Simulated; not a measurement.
Ionisation ladder of chromium, from Cr I to Cr XXII. Each ion is in the ground configuration listed by NIST, and IE = E(next ion) - E(this ion). Method: Dirac Kohn-Sham, PBE, spin-unpolarised, spherical densities, finite nucleus; open shells fill j = l - 1/2 first; Fermi nuclear charge, rms radius 3.6452 fm; computed with a radial shooting solver on a logarithmic mesh with Libxc functionals.

species   configuration  IE, Delta-SCF (eV)  -e(HOMO) (eV)   HOMO  <r> HOMO (bohr)  IE, NIST (eV)       kind  error (eV)
Cr I       [Ar] 3d5 4s1               6.896          2.856  3d5/2             1.52          6.767       exp.      +0.129
Cr II          [Ar] 3d5              15.985          9.815  3d5/2             1.42         16.486       exp.      -0.501
Cr III         [Ar] 3d4              30.777         22.876  3d3/2             1.23          30.96       exp.      -0.182
Cr IV          [Ar] 3d3              48.405         39.157  3d3/2             1.11          49.16  semi-emp.      -0.755
Cr V           [Ar] 3d2              68.442         58.052  3d3/2             1.02          69.46  semi-emp.      -1.018
Cr VI          [Ar] 3d1              90.592         79.183  3d3/2            0.953         90.635       exp.      -0.043
Cr VII             [Ar]              160.59         148.19  3p3/2            0.874          160.3  semi-emp.        +0.3
Cr VIII    [Ne] 3s2 3p5              186.00         173.14  3p3/2            0.852          184.8  semi-emp.        +1.2
Cr IX      [Ne] 3s2 3p4              212.30         199.01  3p3/2            0.832          209.5  semi-emp.        +2.8
Cr X       [Ne] 3s2 3p3              239.40         225.72  3p3/2            0.813          244.5  semi-emp.        -5.1
Cr XI      [Ne] 3s2 3p2              268.87         254.76  3p1/2            0.790          270.8  semi-emp.        -1.9
Cr XII     [Ne] 3s2 3p1              297.47         283.08  3p1/2            0.773            297  semi-emp.        +0.8
Cr XIII        [Ne] 3s2              355.75         341.42  3s1/2            0.762          354.7  semi-emp.        +1.1
Cr XIV         [Ne] 3s1              384.61         370.10  3s1/2            0.750         384.16  semi-emp.        +0.4
Cr XV              [Ne]              1013.0         969.23  2p3/2            0.255         1011.6  semi-emp.        +1.4
Cr XVI     [He] 2s2 2p5              1102.1         1057.1  2p3/2            0.250           1097  semi-emp.        +4.9
Cr XVII    [He] 2s2 2p4              1193.8         1147.6  2p3/2            0.245           1188  semi-emp.        +5.8
Cr XVIII   [He] 2s2 2p3              1287.8         1240.5  2p3/2            0.240           1295  semi-emp.        -7.0
Cr XIX     [He] 2s2 2p2              1395.2         1346.3  2p1/2            0.233           1395  semi-emp.        +0.7
Cr XX      [He] 2s2 2p1              1494.0         1444.3  2p1/2            0.229           1495  semi-emp.        -1.1
Cr XXI         [He] 2s2              1637.2         1595.7  2s1/2            0.264         1634.1  semi-emp.        +3.1
Cr XXII        [He] 2s1              1718.2         1678.4  2s1/2            0.261         1721.2     theory        -3.0

Reference values: NIST Atomic Spectra Database (exp. = measured, semi-emp. = semi-empirical, theory = theoretical value adopted there). Errors are taken from the NIST values before rounding. The ionisation energy per charge of the ion left behind rises most, in proportion, at Cr XV ([Ne]), from 27.472 to 67.531 eV. Against the entries that are not theoretical the mean signed error is -0.2 % and the largest -3.0 %. Spin polarisation and multiplet splitting are left out, so open shells lie too high by an amount that depends on their filling.

Beside tabulated values, note that spin-unpolarised runs miss the spin-polarisation part of the exchange energy of open shells.

Timing: 23 timed runs behind this took 0.02 to 0.11 s of wall time each (median 0.06 s), on one thread (processor not recorded).
